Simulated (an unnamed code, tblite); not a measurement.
Removing and adding an electron: AlH2(nPr) (C3H9Al). Total charge 0; singlet. Geometry: r2SCAN-D4/def2-SVP. The unnamed code, gas phase; energy differences of separate SCF runs; the oxidised species was run as a doublet alone; the reduced species was run as a doublet alone.

```xyz
13

Al   -0.892    2.095   -0.781
H    -1.527    2.194   -2.241
H    -1.354    3.144    0.327
C     0.380    0.662   -0.331
C    -0.299   -0.581    0.283
C     0.686   -1.693    0.637
H     1.137    1.042    0.382
H     0.942    0.355   -1.234
H    -1.056   -0.985   -0.418
H    -0.860   -0.296    1.194
H     1.431   -1.338    1.368
H     0.177   -2.569    1.071
H     1.236   -2.030   -0.257
```

The xTB rows come from tblite. HOMO above LUMO, or a gap near zero within one spin, warns that the state may not be the lowest or that an electron is smeared out.

```csv
level,−HOMO (eV),vertical IE (eV),−LUMO (eV),vertical EA (eV),HOMO–LUMO gap (eV),IE − EA (eV),remarks
GFN1-xTB,11.19,14.16,5.71,2.77,5.48,11.39,–
GFN2-xTB,10.29,13.35,5.89,2.91,4.40,10.45,–
PBE-D4/def2-TZVP,6.32,9.32,2.13,–,4.19,–,gap within one spin near zero (+1 doublet)
PBE-D4/def2-TZVPD,6.33,–,2.14,0.08,4.18,–,HOMO above zero (-1 doublet)
r2SCAN-D4/def2-TZVP,6.56,9.38,1.78,–,4.78,–,–
r2SCAN-D4/def2-TZVPD,6.56,–,1.79,0.07,4.77,–,HOMO above zero (-1 doublet)
PBE0-D4/def2-TZVP,7.54,9.55,1.35,–,6.19,–,–
PBE0-D4/def2-TZVPD,7.54,–,1.37,0.00,6.17,–,HOMO above zero (-1 doublet)
```

   A HOMO above zero means that the electron is unbound at that level or that self-interaction error raises the level; the energy of removing that electron tells which. Raw xTB energy differences between charge states are shifted by several eV; the methods need an empirical correction for them. A negative affinity means that the extra electron isn't bound; its size then hangs on the basis.

Timing (inputs of 13 atoms), wall time on Intel Xeon Platinum 8259CL: PBE0-D4/def2-TZVP single point in the unnamed code (2 runs), 1.8 to 3.5 s each on 4 threads; r2SCAN-D4/def2-TZVP single point in the unnamed code (2 runs), 2.3 to 4.5 s each on 4 threads; r2SCAN-D4/def2-TZVPD single point in the unnamed code (2 runs), 3.2 to 6.5 s each on 4 threads. The hosts were shared with other jobs. The unnamed code was a development build.
